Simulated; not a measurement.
Species: No66+. Configuration: [Kr] (the NIST ground configuration).

Calculated with a radial shooting solver on a logarithmic mesh with Libxc functionals: Dirac Kohn-Sham, relativistic LDA (MacDonald-Vosko exchange, VWN5 correlation), spin-unpolarised, spherical densities, finite nucleus; Fermi nuclear charge, rms radius 5.9 fm (estimated from 0.836 A^(1/3) + 0.57 fm).

Energy parts (Ry):
total: -65704.0052
kinetic: 87474.2714
electron-nucleus: -163291.3386
Hartree: 10702.4128
exchange-correlation: -589.3508

Orbitals (lengths in bohr, moments of r in powers of bohr; <r^-3> diverges for s and p1/2; r(max) is where P^2 peaks; r(90%) holds 90 % of the orbital's charge):
| orbital | occ. | eigenvalue (Ry) | r(90%) | r(max) | <r^-3> |
|---|---|---|---|---|---|
| 1s1/2 | 2 | -11199.40 | 0.0219 | 0.006685 | - |
| 2s1/2 | 2 | -2425.458 | 0.0767 | 0.04136 | - |
| 2p1/2 | 2 | -2361.496 | 0.0657 | 0.02850 | - |
| 2p3/2 | 4 | -1892.372 | 0.0811 | 0.03876 | 51290 |
| 3s1/2 | 2 | -844.7571 | 0.184 | 0.1167 | - |
| 3p1/2 | 2 | -815.9973 | 0.176 | 0.1071 | - |
| 3p3/2 | 4 | -700.9065 | 0.202 | 0.1266 | 13910 |
| 3d3/2 | 4 | -657.7566 | 0.179 | 0.09611 | 2513 |
| 3d5/2 | 6 | -635.4936 | 0.186 | 0.1011 | 1815 |
| 4s1/2 | 2 | -406.2264 | 0.353 | 0.2467 | - |
| 4p1/2 | 2 | -393.2405 | 0.349 | 0.2403 | - |
| 4p3/2 | 4 | -353.4436 | 0.387 | 0.2706 | 5055 |
| 4d3/2 | 0 | -334.3969 | 0.374 | 0.2527 | 923.5 |
| 4d5/2 | 0 | -326.5562 | 0.384 | 0.2605 | 654.3 |
| 5s1/2 | 0 | -237.5513 | 0.583 | 0.4356 | - |

The highest occupied level is 4p3/2 at -4808.8 eV. Summed over all electrons, <r^2> = 0.9448 bohr^2, which gives a Langevin (diamagnetic) susceptibility term of -0.748 x 10^-6 cm^3/mol.

Time and hardware: the run behind this took 0.09 s on one thread (processor not recorded).
